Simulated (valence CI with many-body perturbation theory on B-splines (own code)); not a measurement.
# Po III: electric-dipole lines

Method: valence CI with perturbative core correlation (CI+MBPT): four valence electrons over a frozen Dirac-Fock core [Xe] 4f14 5d10, radial functions for each j: 11 s, 11 p, 10 d, 8 f, 5 g, 2 h, with the one-electron correlation potential Σ1, the two-electron term Σ2, the three-electron term Σ3, Breit, model QED; selected CI, second order for the rest, scaled by the run's own slope (own B-spline code, finite nucleus).

No measured spectrum was set against this ion. As an estimate, levels hold to about 250 cm⁻¹ or 0.2 % of their energy and the worst to 1 %, as in measured heavy ions of charge 2 to 7. Among the levels kept, up to 640 cm⁻¹ of a level comes from second order outside the variational space, and about a tenth of that is noise between levels of different J, which matters for small intervals. The list stops below the first excitations out of the core.

Lines 1 to 50 of 577 in falling wavelength, among levels below 193244 cm⁻¹, chosen from the strongest by gf and those to the six lowest levels. Wavelengths and rates use the calculated energies, so an error of 200 cm⁻¹ moves a line at 49980 Å by 10 % and its rate by three times that or more. Electric multipoles are in the length gauge, E1 and E2 with the static RPA response of the core. Weak lines are less certain than strong ones. Lines between different terms over intervals too small for the method are left out, as are lines whose strength nearly cancels. Where a level lies close to another of its J and parity, the split of strength between their lines is uncertain. The highest levels of a list are the least certain.

Levels are named by their leading jj configuration (3d3/2^4 stands for four electrons in 3d with j = 3/2), which in mixed levels can hold well under half, so a name can repeat and another be missing. Letters in brackets count levels of one name in rising energy.

| λ vac (Å) | Upper | Lower | A (s⁻¹) | S (a.u.) with core polarisation | S without |
| --- | --- | --- | --- | --- | --- |
| 49980 | (5f7/2 6s^2 6p3/2) J=2 | (5g7/2 6s^2 6p1/2) J=3 | 3.49e+04 | 1.07e+01 | 1.07e+01 |
| 47390 | (6s^2 6p1/2 9p1/2) J=1 | (6s^2 6p1/2 8d5/2) J=2 | 8.07e+04 | 1.27e+01 | 1.27e+01 |
| 46250 | (6s^2 6p1/2 9p1/2) J=1 | (6s^2 6p1/2 8d3/2) J=1 | 3.29e+05 | 4.82e+01 | 4.82e+01 |
| 41840 | (6s^2 6p3/2 7p3/2) J=0 | (6s^2 6p1/2 7d3/2) J=1 | 3.42e+05 | 1.24e+01 | 1.24e+01 |
| 40200 | (6s^2 6p3/2 7d5/2) J=3 | (6s^2 6p1/2 7f7/2) J=4 | 7.37e+04 | 1.65e+01 | 1.66e+01 |
| 38570 | (6s^2 6p1/2 8p1/2) J=1 | (6s^2 6p1/2 7d3/2) J=1 | 1.64e+05 | 1.40e+01 | 1.40e+01 |
| 37780 | (6s 6p1/2^2 7s) J=1 | (6s^2 6p1/2 8d5/2) J=2 | 8.42e+05 | 6.72e+01 | 6.72e+01 |
| 36180 | (6s^2 6p1/2 9p1/2) J=0 | (6s^2 6p1/2 8d3/2) J=1 | 3.47e+06 | 8.10e+01 | 8.10e+01 |
| 34980 | (6s^2 6p1/2 9p1/2) J=1 | (6s^2 6p1/2 8d3/2) J=2 | 2.49e+06 | 1.58e+02 | 1.58e+02 |
| 29720 | (6s^2 6p3/2 7d3/2) J=3 | (6s^2 6p1/2 9p3/2) J=2 | 6.46e+04 | 5.86e+00 | 5.86e+00 |
| 29450 | (6s 6p1/2^2 7s) J=1 | (6s^2 6p1/2 8d3/2) J=2 | 1.33e+06 | 5.03e+01 | 5.03e+01 |
| 26380 | (6s^2 6p1/2 8d3/2) J=1 | (5f5/2 6s^2 6p3/2) J=2 | 3.32e+05 | 9.03e+00 | 9.00e+00 |
| 26360 | (6s 6p3/2^3) J=2 | (6s^2 6p3/2 7p3/2) J=1 | 7.18e+04 | 3.25e+00 | 3.25e+00 |
| 26340 | (6s^2 6p1/2 9p3/2) J=2 | (6s^2 6p1/2 8d5/2) J=3 | 7.15e+06 | 3.23e+02 | 3.22e+02 |
| 26190 | (6s^2 6p1/2 9p3/2) J=2 | (6s^2 6p1/2 8d5/2) J=2 | 4.72e+05 | 2.10e+01 | 2.09e+01 |
| 25840 | (6s^2 6p1/2 9p3/2) J=2 | (6s^2 6p1/2 8d3/2) J=1 | 2.41e+05 | 1.03e+01 | 1.02e+01 |
| 25090 | (6s^2 6p1/2 8p3/2) J=1 | (6s 6p3/2^3) J=2 | 1.49e+05 | 3.48e+00 | 3.48e+00 |
| 23980 | (5g9/2 6s^2 6p1/2) J=4 | (5f5/2 6s^2 6p3/2) J=3 | 1.70e+06 | 1.04e+02 | 1.04e+02 |
| 23710 | (5g7/2 6s^2 6p1/2) J=3 | (5f5/2 6s^2 6p3/2) J=3 | 1.01e+05 | 4.67e+00 | 4.68e+00 |
| 23510 | (6s^2 6p1/2 8p3/2) J=2 | (6s 6p3/2^3) J=2 | 9.10e+04 | 2.92e+00 | 2.92e+00 |
| 23440 | (5g7/2 6s^2 6p1/2) J=3 | (6s^2 6p1/2 6f5/2) J=2 | 3.22e+06 | 1.43e+02 | 1.44e+02 |
| 23420 | (6s^2 6p1/2 7f7/2) J=3 | (6s^2 6p3/2 8s) J=2 | 6.54e+04 | 2.90e+00 | 2.91e+00 |
| 22990 | (6s^2 6p1/2 9p3/2) J=1 | (6s^2 6p1/2 8d5/2) J=2 | 7.03e+06 | 1.27e+02 | 1.27e+02 |
| 22720 | (6s^2 6p1/2 9p3/2) J=1 | (6s^2 6p1/2 8d3/2) J=1 | 8.07e+05 | 1.40e+01 | 1.40e+01 |
| 22580 | (5g9/2 6s^2 6p1/2) J=4 | (6s^2 6p1/2 6f7/2) J=4 | 1.79e+05 | 9.13e+00 | 9.13e+00 |
| 22460 | (5g7/2 6s^2 6p1/2) J=4 | (6s^2 6p1/2 6f7/2) J=4 | 9.48e+04 | 4.78e+00 | 4.78e+00 |
| 22410 | (5g9/2 6s^2 6p1/2) J=5 | (6s^2 6p1/2 6f7/2) J=4 | 4.40e+06 | 2.69e+02 | 2.69e+02 |
| 22230 | (6s^2 6p1/2 9p1/2) J=1 | (6s^2 6p1/2 9s) J=1 | 6.74e+06 | 1.10e+02 | 1.10e+02 |
| 21900 | (6s^2 6p1/2 9p3/2) J=2 | (6s^2 6p1/2 8d3/2) J=2 | 9.41e+05 | 2.44e+01 | 2.44e+01 |
| 21740 | (5g9/2 6s^2 6p1/2) J=4 | (6s^2 6p1/2 6f5/2) J=3 [b] | 3.58e+05 | 1.63e+01 | 1.64e+01 |
| 21690 | (6s^2 6p1/2 9p1/2) J=1 | (6s^2 6p1/2 9s) J=0 | 1.25e+06 | 1.90e+01 | 1.90e+01 |
| 21660 | (6s^2 6p1/2 8p1/2) J=1 | (6s^2 6p1/2 7d3/2) J=2 | 4.51e+06 | 6.78e+01 | 6.79e+01 |
| 21630 | (5g7/2 6s^2 6p1/2) J=4 | (6s^2 6p1/2 6f5/2) J=3 [b] | 4.57e+06 | 2.05e+02 | 2.06e+02 |
| 21080 | (6s^2 6p1/2 8d5/2) J=2 | (5f7/2 6s^2 6p3/2) J=3 | 6.61e+05 | 1.53e+01 | 1.52e+01 |
| 19610 | (6s^2 6p1/2 9p1/2) J=0 | (6s^2 6p1/2 9s) J=1 | 1.21e+07 | 4.51e+01 | 4.52e+01 |
| 19430 | (6s 6p1/2^2 7s) J=1 | (6s^2 6p1/2 9s) J=0 | 6.29e+06 | 6.83e+01 | 6.85e+01 |
| 19320 | (6s^2 6p1/2 8p1/2) J=0 | (6s^2 6p1/2 7d3/2) J=1 | 5.76e+06 | 2.05e+01 | 2.05e+01 |
| 19020 | (5g9/2 6s^2 6p1/2) J=4 | (6s^2 6p1/2 6f5/2) J=3 [a] | 2.71e+06 | 8.30e+01 | 8.31e+01 |
| 18950 | (5f7/2 6s^2 6p3/2) J=2 | (6s 6p3/2^3) J=1 | 1.85e+05 | 3.11e+00 | 3.06e+00 |
| 18940 | (5g7/2 6s^2 6p1/2) J=4 | (6s^2 6p1/2 6f5/2) J=3 [a] | 1.25e+06 | 3.78e+01 | 3.79e+01 |
| 18850 | (5g7/2 6s^2 6p1/2) J=3 | (6s^2 6p1/2 6f5/2) J=3 [a] | 3.91e+05 | 9.04e+00 | 9.03e+00 |
| 18810 | (6s^2 6p3/2 7d5/2) J=3 | (6s^2 6p1/2 9p3/2) J=2 | 9.10e+05 | 2.09e+01 | 2.09e+01 |
| 18100 | (6s^2 6p1/2 8p3/2) J=1 | (6s^2 6p1/2 7d3/2) J=1 | 6.59e+05 | 5.79e+00 | 5.78e+00 |
| 17950 | (6s^2 6p1/2 8p3/2) J=2 | (6s^2 6p1/2 7d5/2) J=3 | 8.47e+06 | 1.21e+02 | 1.21e+02 |
| 17620 | (6s^2 6p1/2 8p3/2) J=1 | (6s^2 6p1/2 7d5/2) J=2 | 9.02e+06 | 7.31e+01 | 7.30e+01 |
| 17260 | (6s^2 6p1/2 8p3/2) J=2 | (6s^2 6p1/2 7d3/2) J=1 | 3.89e+05 | 4.94e+00 | 4.94e+00 |
| 16830 | (6s^2 6p1/2 8p3/2) J=2 | (6s^2 6p1/2 7d5/2) J=2 | 4.89e+05 | 5.75e+00 | 5.75e+00 |
| 16210 | (6s^2 6p1/2 7f5/2) J=3 | (6s^2 6p1/2 8d5/2) J=3 | 1.93e+06 | 2.84e+01 | 2.84e+01 |
| 16110 | (6s^2 6p1/2 9p3/2) J=2 | (6s^2 6p1/2 9s) J=1 | 2.05e+07 | 2.12e+02 | 2.12e+02 |
| 15800 | (6s^2 6p1/2 7f5/2) J=2 [a] | (6s^2 6p1/2 8d5/2) J=2 | 9.77e+05 | 9.51e+00 | 9.54e+00 |

Timing: the run behind this took 6 min of wall time on one thread of Intel Xeon at 2.3 GHz. The host was shared, so the time is rough.
